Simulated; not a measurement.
Reactions of `NC=NCC=O`.

Computed with an electronic-structure code on PBE0-D4/def2-TZVP structures; ΔE is electronic, products minus reactants. CBS: MP2 limit from def2 TZ/QZ plus the TZ coupled-cluster correction, frozen cores. This one scheme is used for every species, atoms too. Double bonds are as drawn, so ΔE can hold a change between cis and trans. DFT in def2-TZVPP. Open shells (•) are unrestricted, without spin–orbit coupling. Spin–orbit coupling would lower the free atoms: a little for C, O. Elements past krypton have def2 core potentials. For Sn outer-core shells are correlated without core-valence functions, so the limit isn't a true one: a few kJ/mol of doubt a bond, and 10 to 20 or more in all where bonds break to atoms. One conformer a species, not always the lowest.

```json
{"reaction": "`N/C=N\\CC=O` + `[OH][SnH3]` → `O=C[O][SnH3]` + `C/N=C\\N`", "ωB97M-V (kcal/mol)": "-17.0", "ωB97X-V (kcal/mol)": "-17.2", "MP2/CBS(def2) (kcal/mol)": "-15.5", "CCSD/CBS(def2) (kcal/mol)": "-15.4", "CCSD(T)/CBS(def2) (kcal/mol)": "-15.5"}
{"reaction": "`N/C=N\\CC=O` → 3 C• + 6 H• + 2 N• + O•", "ωB97M-V (kcal/mol)": "1178.2", "ωB97X-V (kcal/mol)": "1177.0", "MP2/CBS(def2) (kcal/mol)": "1197.8", "CCSD/CBS(def2) (kcal/mol)": "1145.0", "CCSD(T)/CBS(def2) (kcal/mol)": "1169.4"}
{"reaction": "`N/C=N\\CC=O` → `CN=C(O)C=N`", "ωB97M-V (kcal/mol)": "4.9", "ωB97X-V (kcal/mol)": "5.6", "MP2/CBS(def2) (kcal/mol)": "5.3", "CCSD/CBS(def2) (kcal/mol)": "4.2", "CCSD(T)/CBS(def2) (kcal/mol)": "4.1"}
{"reaction": "`N/C=N\\CC=O` → `C=NC(=N)OC`", "ωB97M-V (kcal/mol)": "9.8", "ωB97X-V (kcal/mol)": "10.1", "MP2/CBS(def2) (kcal/mol)": "11.8", "CCSD/CBS(def2) (kcal/mol)": "9.5", "CCSD(T)/CBS(def2) (kcal/mol)": "9.7"}
{"reaction": "`N/C=N\\CC=O` → `N/C=C(\\N)C=O`", "ωB97M-V (kcal/mol)": "-3.8", "ωB97X-V (kcal/mol)": "-2.8", "MP2/CBS(def2) (kcal/mol)": "-3.6", "CCSD/CBS(def2) (kcal/mol)": "-2.4", "CCSD(T)/CBS(def2) (kcal/mol)": "-2.4"}
{"reaction": "`N/C=N\\CC=O` → `CN1CN=C1O`", "ωB97M-V (kcal/mol)": "14.5", "ωB97X-V (kcal/mol)": "13.1", "MP2/CBS(def2) (kcal/mol)": "14.0", "CCSD/CBS(def2) (kcal/mol)": "15.0", "CCSD(T)/CBS(def2) (kcal/mol)": "15.4"}
{"reaction": "`N/C=N\\CC=O` + H₂ → `C/N=C\\N` + `C=O`", "ωB97M-V (kcal/mol)": "-3.5", "ωB97X-V (kcal/mol)": "-3.6", "MP2/CBS(def2) (kcal/mol)": "-2.5", "CCSD/CBS(def2) (kcal/mol)": "-5.2", "CCSD(T)/CBS(def2) (kcal/mol)": "-3.6"}
```

Largest T1 diagnostic: 0.017, for `O=C[O][SnH3]`.

Wall times of runs on species here (2 to 12 atoms): PBE0-D4/def2-TZVPP single point (10 runs), 0.05 to 3.9 s each; B97M-V/def2-TZVPP single point (7 runs), 0.15 to 15 s each; wB97X-V/def2-TZVPP single point (10 runs), 0.15 to 11 s each; PBE0-D4/def2-TZVP relaxation (10 runs), 0.15 to 69 s each; PBE0-D4/def2-TZVP vibrational analysis (7 runs), 0.15 s to 2.9 min each; CCSD(T)/def2-TZVPP single point (10 runs), 0.1 s to 5 min each. They ran on 2 to 4 threads of various AMD EPYC, Arm Neoverse and Intel Xeon processors (where recorded). Some hosts were shared, so the times are rough. The program was a development build.
